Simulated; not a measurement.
Values are calculated unless marked as measured or tabulated.
Species: Hs2+. Configuration: [Rn] 5f14 6d5 7s1 (the NIST ground configuration).

Level of theory: scalar-relativistic Kohn-Sham, PW91, spin-polarised, spherical densities, finite nucleus; open shells are filled with parallel spins first (spin-orbit coupling, left out, can overturn this in heavy ions); Fermi nuclear charge, rms radius 5.97 fm (estimated from 0.836 A^(1/3) + 0.57 fm) (a radial shooting solver on a logarithmic mesh with Libxc functionals).

Energy parts (eV):
| part | energy |
|---|---|
| total | -1157223.09 |
| kinetic | 1486215.76 |
| electron-nucleus | -3041365.92 |
| Hartree | 415310.11 |
| exchange-correlation | -17383.04 |

Orbitals (lengths in bohr, moments of r in powers of bohr):
orbital  occ.  eigenvalue (eV)   <1/r>
1s up       1        -174155.0   170.6
1s down     1        -174154.9   170.6
2s up       1        -34838.61   40.31
2s down     1        -34838.46   40.31
2p up       3        -26849.92   29.84
2p down     3        -26849.78   29.84
3s up       1        -9249.516   14.50
3s down     1        -9249.459   14.50
3p up       3        -7105.528   11.65
3p down     3        -7105.470   11.65
3d up       5        -5698.904   10.56
3d down     5        -5698.799   10.56
4s up       1        -2594.677   6.352
4s down     1        -2594.549   6.352
4p up       3        -1899.697   5.268
4p down     3        -1899.580   5.268
4d up       5        -1363.899   4.727
4d down     5        -1363.761   4.727
4f up       7        -851.1563   4.376
4f down     7        -851.0249   4.376
5s up       1        -657.3251   2.990
5s down     1        -657.0264   2.990
5p up       3        -428.7935   2.478
5p down     3        -428.5287   2.478
5d up       5        -237.5712   2.104
5d down     5        -237.2980   2.105
5f up       7         -62.4266   1.624
5f down     7         -61.7756   1.635
6s up       1        -124.4174   1.316
6s down     1        -123.0805   1.327
6p up       3         -67.3095   1.007
6p down     3         -64.7149   1.023
6d up       5         -24.4282  0.6753
6d down     0         -20.7126  0.6788
7s up       1         -25.0754  0.5153
7s down     0         -21.5625  0.5044

The highest occupied level is 6d up at -24.428 eV. The density falls to 0.001 e/bohr^3 at r = 3.94 bohr.

The run behind this took 0.4 s of wall time on one thread (processor not recorded).
